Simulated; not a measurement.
Polarisability of the rubidium ion Rb7+, [Ar] 3d10 4s2, at imaginary frequency. Method: scalar-relativistic Kohn-Sham, LB94 model potential, spin-unpolarised, spherical densities, finite nucleus; Fermi nuclear charge, rms radius 4.2036 fm; computed with a radial shooting solver on a logarithmic mesh with Libxc functionals. Response by self-consistent Sternheimer equations with the Hartree and adiabatic LDA kernel, the relativistic mass of each level held fixed and spin-orbit coupling left out.

w (hartree),alpha1(iw) (bohr^3),alpha2(iw) (bohr^5)
0.00266,1.989,1.854
0.0143,1.989,1.854
0.0360,1.987,1.854
0.0697,1.979,1.852
0.118,1.960,1.848
0.186,1.918,1.838
0.280,1.835,1.817
0.413,1.685,1.776
0.605,1.442,1.694
0.892,1.112,1.540
1.35,0.7554,1.271
2.12,0.4593,0.8831
3.59,0.2613,0.4737
6.94,0.1339,0.1856
17.5,0.04299,0.04448

Static values: alpha1 = 1.989 bohr^3 (0.2948 angstrom^3; uncoupled 3.200), alpha2 = 1.854 bohr^5, alpha3 = 3.206 bohr^7. C6 = 3.278, C8 = 20.22, triple-dipole C9 = 4.512 atomic units. One-pole (London) frequency 4 C6 / (3 alpha1^2) = 1.104 hartree, against 5.027 for minus the highest occupied eigenvalue.

The run behind this took 0.32 s of wall time on one thread (processor not recorded).
